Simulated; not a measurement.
Calculated with an electronic-structure code (gas phase, PBE0-D4/def2-TZVP geometries, no zero-point term in ΔE). CBS: MP2 limit from def2 TZ/QZ plus the TZ coupled-cluster correction, frozen cores. This one scheme is used for every species. Functionals use def2-TZVPP. Each species was taken in one conformer, which may not be the lowest. Close contacts that the SMILES don't draw, and that count in the energies: S···Al 2.50 Å in `[CH3][AlH][CH2]S`.

Reaction (ligand exchange at the Al–C bond): `[CH3][AlH][CH2]S` + `N=C=O` → `[CH3][AlH][N]=C=O` + CH₃SH

```json
{"level": "LDA (SPW92)", "ΔE (kcal/mol)": "-26.5"}
{"level": "revPBE-D4", "ΔE (kcal/mol)": "-28.0"}
{"level": "B97M-V", "ΔE (kcal/mol)": "-32.2"}
{"level": "PBE-QIDH", "ΔE (kcal/mol)": "-32.2"}
{"level": "r2SCAN0", "ΔE (kcal/mol)": "-32.1"}
{"level": "HF/def2-SVP", "ΔE (kcal/mol)": "-43.3"}
{"level": "CCSD/def2-SVP", "ΔE (kcal/mol)": "-35.9"}
{"level": "CCSD/def2-TZVPP", "ΔE (kcal/mol)": "-34.1"}
```

(1) What does CCSD(T)/CBS give? (Best estimate.)

Largest T1 diagnostic among the species: 0.018.

Results:

(1) The program gave: -32.3 kcal/mol. The listed levels differ from it by 5.8, 4.3, 0.1, 0.1, 0.2, -11.0, -3.6, -1.8 kcal/mol.

From PBE to PBE0 (25 % exact exchange), in def2-TZVPP and without D4, ΔE moves by −2.1 kcal/mol. The D4 term adds +1.5 kcal/mol with B3LYP and +0.8 kcal/mol with PBE0; it sums over pairs of atoms, weighted by their polarisabilities, and B3LYP, whose exchange is more repulsive, gets the larger term. In def2-TZVPP, CCSD(T) changes the Hartree–Fock value by +9.4 kcal/mol (the triples alone add +1.7 kcal/mol) and MP2 changes it by +9.0 kcal/mol.

B3LYP here is the variant with VWN-RPA as its local correlation; programs differ in this.

CCSD(T)/CBS has its own doubt, a few kJ/mol and more with outer-core shells, so smaller differences from it don't rank the levels.

Wall times of runs on species here (4 to 11 atoms): revPBE-D4/def2-TZVPP single point (4 runs), 0.3 to 3.5 s each; PBE-D4/def2-TZVPP single point (4 runs), 0.4 to 4.3 s each; CCSD(T)/def2-SVP single point (4 runs), 0.2 to 4.4 s each; B97M-V/def2-TZVPP single point (4 runs), 0.9 to 16 s each; CCSD(T)/def2-TZVPP single point (4 runs), 1.4 s to 8 min each; PBE0-D4/def2-TZVP vibrational analysis (4 runs), 7.5 s to 3.6 min each. They ran on 2 to 4 threads of Arm Neoverse V1 or Intel Xeon 6975P-C (where recorded). Some hosts were shared, so the times are rough. The program was a development build.
